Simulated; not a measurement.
Stepwise reaction of `O[SiH2]C[Si](O)(F)F` with hydrogen, as a gas-phase model of exchange steps in deposition or etching. ΔE in kJ/mol.

Isolated molecules relaxed with PBE0-D4/def2-TZVP; ΔE leaves out vibrations. CBS: MP2 limit from def2 TZ/QZ plus the TZ coupled-cluster correction, frozen cores. This one scheme is used for every species. DFT in def2-TZVPP. B3LYP here is the variant with VWN-RPA as its local correlation; programs differ in this. Each species was taken in one conformer, which may not be the lowest.

| step | reaction | PBE-D4 | B3LYP-D4 | ωB97M-V | CCSD(T)/CBS |
| --- | --- | --- | --- | --- | --- |
| 1 | `O[SiH2]C[Si](O)(F)F` + H₂ → `O[SiH2]C[SiH](O)F` + H–F | 132.4 | 141.3 | 142.1 | 137.8 |

Give the row of step 2, `O[SiH2]C[SiH](O)F` + H₂ → `O[SiH2]C[SiH2]O` + H–F. (Estimate.)

The calculation gave: 
```csv
step,reaction,PBE-D4,B3LYP-D4,ωB97M-V,CCSD(T)/CBS
2,`O[SiH2]C[SiH](O)F` + H₂ → `O[SiH2]C[SiH2]O` + H–F,137.9,146.4,147.2,142.8
```

By hand: ΔE of the 2 steps together at CCSD(T)/CBS.

(137.8) + (142.8) = 280.6 kJ/mol, or 140.3 kJ/mol a step.

In ΔE each step is higher than the one before. All are uphill at CCSD(T)/CBS. PBE-D4 differs from CCSD(T)/CBS by -5.4 to -4.9 kJ/mol a step. Isolated molecules leave out the surface, adducts and barriers. Largest T1 diagnostic: 0.011.

Wall-clock times of runs on species here (2 to 13 atoms): B97M-V/def2-TZVPP single point (2 runs), 0.15 to 0.45 s each on 2 threads; PBE0-D4/def2-TZVP relaxation (5 runs), 0.15 to 42 s each on 2 threads, plus one NVIDIA H100 GPU for 3 of the runs. The processor was AMD EPYC 7R13 (where recorded). Some hosts and some GPUs were shared, so the times are rough. The program was a development build.
